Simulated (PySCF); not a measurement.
# The 36-electron isoelectronic series, non-relativistic

Calculated with PySCF 2.14 from differences of total energies of unrestricted determinants, without spin-orbit coupling. Each ion has its own even-tempered basis scaled to its charge (17s11p8d4f4g for the first); frozen: [Ne]. Ionisation energies in eV.

```csv
ion,configuration,UHF,LDA,PBE,PBE0,r2SCAN,MP2 (outer shells),"NIST (with spin-orbit, Breit and QED)"
Ra⁵²⁺,[Kr] (1S),3098.5,3101.0,3100.3,3100.4,3100.8,3100.2,3155 ± 4 (t)
Th⁵⁴⁺,[Kr] (1S),3310.0,3312.6,3311.8,3311.9,3312.4,3311.7,3375 ± 5 (t)
U⁵⁶⁺,[Kr] (1S),3528.7,3531.4,3530.7,3530.7,3531.2,3530.5,3602 ± 5 (t)
Pu⁵⁸⁺,[Kr] (1S),3754.2,3756.9,3756.2,3756.3,3756.7,3756.0,3836 ± 6 (t)
Cm⁶⁰⁺,[Kr] (1S),3984.9,3987.7,3986.9,3987.0,3987.5,3986.7,4078 ± 10 (t)
Cf⁶²⁺,[Kr] (1S),4224.0,4226.8,4226.0,4226.1,4226.5,4225.7,4329 ± 15 (t)
Fm⁶⁴⁺,[Kr] (1S),4469.9,4472.8,4472.1,4472.1,4472.5,4471.6,4586 ± 24 (t)
No⁶⁶⁺,[Kr] (1S),4722.2,4725.1,4724.4,4724.5,4724.9,4724.0,4850 ± 40 (t)
Rf⁶⁸⁺,[Kr] (1S),4981.6,4984.6,4983.9,4983.9,4984.4,4983.3,5130 ± 50 (t)
Sg⁷⁰⁺,[Kr] (1S),5247.7,5250.7,5250.1,5250.1,5250.4,5249.3,5410 ± 60 (t)
```

Each ion has its own basis, so a series isn't perfectly smooth.

NIST values marked (s) are semi-empirical, (t) theoretical. Open shells are high-spin determinants of the terms that Hund's rules give.

All relativistic terms are absent from the calculated values; where these lie close to NIST, scalar and spin-orbit shifts of opposite sign can cancel.
